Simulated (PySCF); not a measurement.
Stepwise substitution at one centre (Ge F-OCH3). Gas-phase values, no solvent. One relaxed conformer stands for each flexible species; it need not be the lowest. Strings in code marks are SMILES.

These are B3LYP-D3(BJ)/def2-TZVP // B3LYP-D3(BJ)/def2-SVP run with PySCF 2.14.0 values and carry that method's errors. B3LYP has the VWN-RPA correlation part, as in Gaussian. Excitations are Tamm–Dancoff values on a coarser integration grid. The basis has no diffuse functions, so Rydberg states are missing or too high.

```json
[
 {"species": "0 of 4 F replaced by OCH3 (`[F][Ge]([F])([F])[F]`)", "S1–T1 gap (TDA) (eV)": "–", "T1 excitation (TDA) (eV)": "–", "HOMO (eV)": "?"},
 {"species": "1 of 4 F replaced by OCH3 (`C[O][Ge]([F])([F])[F]`)", "S1–T1 gap (TDA) (eV)": "?", "T1 excitation (TDA) (eV)": "5.79", "HOMO (eV)": "-9.13"},
 {"species": "2 of 4 F replaced by OCH3 (`C[O][Ge]([F])([F])[O]C` (C–O–Ge–F torsion 170°, F–Ge–O–C torsion 67°))", "S1–T1 gap (TDA) (eV)": "0.40", "T1 excitation (TDA) (eV)": "5.92", "HOMO (eV)": "-8.57"},
 {"species": "3 of 4 F replaced by OCH3 (`C[O][Ge]([O]C)([O]C)[F]`)", "S1–T1 gap (TDA) (eV)": "0.40", "T1 excitation (TDA) (eV)": "?", "HOMO (eV)": "-8.17"},
 {"species": "4 of 4 F replaced by OCH3 (`C[O][Ge]([O]C)([O]C)[O]C`)", "S1–T1 gap (TDA) (eV)": "0.42", "T1 excitation (TDA) (eV)": "6.14", "HOMO (eV)": "-7.81"}
]
```

Task: What belongs in the gaps?

Result: 
- 0 of 4 F replaced by OCH3 (`[F][Ge]([F])([F])[F]`), HOMO (eV): -12.35
- 1 of 4 F replaced by OCH3 (`C[O][Ge]([F])([F])[F]`), S1–T1 gap (TDA) (eV): 0.45
- 3 of 4 F replaced by OCH3 (`C[O][Ge]([O]C)([O]C)[F]`), T1 excitation (TDA) (eV): 6.08
